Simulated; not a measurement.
C2H7ClSi2 can be A, `Cl[SiH2][SiH]1CC1`, or B, `C=C[SiH]([SiH3])Cl`.

Computed with an electronic-structure code on PBE0-D4/def2-TZVP structures; ΔE is electronic, products minus reactants. CCSD(T)/CBS adds triple-zeta CCSD(T) − MP2 to the extrapolated MP2 energy (def2 sets, frozen cores). Functionals use def2-TZVPP. B3LYP here is the variant with VWN-RPA as its local correlation; programs differ in this. Each species was taken in one conformer, which may not be the lowest.

**Question.** Which isomer does CCSD(T)/CBS put lower? Give the gap. (An estimate is asked.)

**Answer.** The program gave: B, by 32.0 kJ/mol.

**Question.** Give E(B) − E(A) in kJ/mol with CCSD/def2-TZVPP, PBE0-D4, B2PLYP, CCSD(T)/def2-TZVPP, MP2/def2-TZVPP, ωB97M-V, B3LYP-D4. (Best estimate.)

**Answer.** The program gave: CCSD/def2-TZVPP -35.6, PBE0-D4 -14.5, B2PLYP -35.5, CCSD(T)/def2-TZVPP -32.8, MP2/def2-TZVPP -21.1, ωB97M-V -25.3, B3LYP-D4 -39.4. None reverses the order clearly.

Largest T1 diagnostic: 0.012.

In def2-TZVPP, CCSD(T) changes the Hartree–Fock value by +33.0 kJ/mol (the triples alone add +2.8 kJ/mol) and MP2 changes it by +44.7 kJ/mol.

Wall times of runs on species here (12 atoms): PBE0-D4/def2-TZVPP single point (2 runs), 2.2 to 2.8 s each; PBE0-D4/def2-TZVP vibrational analysis, 2.4 min. They ran on 4 threads of Intel Xeon 6975P-C or Intel Xeon Platinum 8581C. The hosts were shared, so the times are rough. The program was a development build.
